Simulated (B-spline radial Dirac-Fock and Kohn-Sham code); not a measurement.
## Electron momentum distribution of At³⁺: Compton profiles

System: astatine as At³⁺ in the configuration [Xe] 4f14 5d10 6s2 6p2, inside a Watson sphere of charge -3 and radius 3 Å (a model of the Madelung potential; inside it an electron's potential energy is raised by 14.4 eV).

The run's input, task.json:

```json
{"items": [{
  "Z": 85,
  "q": 3,
  "cfg": [[1, 0, 2], [2, 0, 2], [2, 1, 6], [3, 0, 2], [3, 1, 6], [3, 2, 10], [4, 0, 2], [4, 1, 6], [4, 2, 10], [4, 3, 14], [5, 0, 2], [5, 1, 6], [5, 2, 10], [6, 0, 2], [6, 1, 2]],
  "A": 210,
  "rrms": 5.5391,
  "watson": [-3, 3.0],
  "do": ["scatter"],
  "s": [0.0, 0.05, 0.1, 0.15, 0.2, 0.25, 0.3, 0.35, 0.4, 0.45, 0.5, 0.6, 0.7, 0.8, 0.9, 1.0, 1.1, 1.2, 1.4, 1.6, 1.8, 2.0, 2.5, 3.0, 3.5, 4.0, 5.0, 6.0],
  "pz": [0, 0.1, 0.2, 0.3, 0.4, 0.5, 0.6, 0.8, 1.0, 1.2, 1.4, 1.6, 1.8, 2.0, 2.5, 3.0, 4.0, 5.0, 7.0, 10.0, 15.0, 20.0, 30.0, 40.0, 60.0, 100.0],
  "hv_scatter": [1000, 2000, 8047.8, 10000, 20000, 50000, 200000, 500000]
}]}
```

Run with: `python xray_run.py task.json out`

Method: the impulse approximation on configuration-average Dirac-Fock orbitals. Computed with a radial B-spline solver. pz is in atomic units of momentum; subshell profiles are per electron, for a selection of subshells; open shells are spread over both j values by their weights.

| pz | J total | J 2p1/2 | J 4f5/2 | J 6p3/2 |
| --- | --- | --- | --- | --- |
| 0 | 9.310 | 0.0145 | 0.0557 | 0.548 |
| 0.1 | 9.270 | 0.0145 | 0.0557 | 0.548 |
| 0.2 | 9.152 | 0.0145 | 0.0557 | 0.545 |
| 0.3 | 8.962 | 0.0145 | 0.0557 | 0.534 |
| 0.4 | 8.708 | 0.0145 | 0.0557 | 0.508 |
| 0.5 | 8.410 | 0.0145 | 0.0557 | 0.466 |
| 0.6 | 8.088 | 0.0145 | 0.0557 | 0.409 |
| 0.8 | 7.454 | 0.0145 | 0.0557 | 0.274 |
| 1 | 6.925 | 0.0145 | 0.0557 | 0.154 |
| 1.2 | 6.513 | 0.0145 | 0.0557 | 0.0768 |
| 1.4 | 6.168 | 0.0145 | 0.0557 | 0.0391 |
| 1.6 | 5.838 | 0.0145 | 0.0557 | 0.0260 |
| 1.8 | 5.495 | 0.0145 | 0.0557 | 0.0235 |
| 2 | 5.139 | 0.0145 | 0.0557 | 0.0234 |
| 2.5 | 4.278 | 0.0145 | 0.0555 | 0.0187 |
| 3 | 3.602 | 0.0145 | 0.0552 | 0.0106 |
| 4 | 2.833 | 0.0145 | 0.0531 | 0.00250 |
| 5 | 2.405 | 0.0145 | 0.0489 | 0.00172 |
| 7 | 1.684 | 0.0144 | 0.0361 | 0.00106 |
| 10 | 0.9626 | 0.0142 | 0.0178 | 0.000190 |
| 15 | 0.4747 | 0.0132 | 0.00427 | 0.000126 |
| 20 | 0.2686 | 0.0116 | 0.000986 | 3.62e-05 |
| 30 | 0.1058 | 0.00756 | 6.65e-05 | 1.03e-05 |
| 40 | 0.04998 | 0.00425 | 6.65e-06 | 7.72e-06 |
| 60 | 0.01617 | 0.00120 | < 1e-6 | 1.82e-06 |
| 100 | 0.003602 | 0.000135 | < 1e-6 | < 1e-6 |

J(0) = 9.310. The 6s1/2 subshell gives the largest part, 16 %.

Mean momentum ⟨p⟩ by subshell (a.u.): 1s1/2 96.3, 2s1/2 34.3, 2p1/2 44.8, 2p3/2 37.7, 3s1/2 17.2, 3p1/2 20.5, 3p3/2 18.3, 3d3/2 22.1, 3d5/2 21.4, 4s1/2 9.05, 4p1/2 10.2, 4p3/2 9.28, 4d3/2 10.4, 4d5/2 10.1, 4f5/2 10.7, 4f7/2 10.6, 5s1/2 4.16, 5p1/2 4.43, 5p3/2 4.01, 5d3/2 3.90, 5d5/2 3.76, 6s1/2 1.62, 6p1/2 1.63, 6p3/2 1.48.
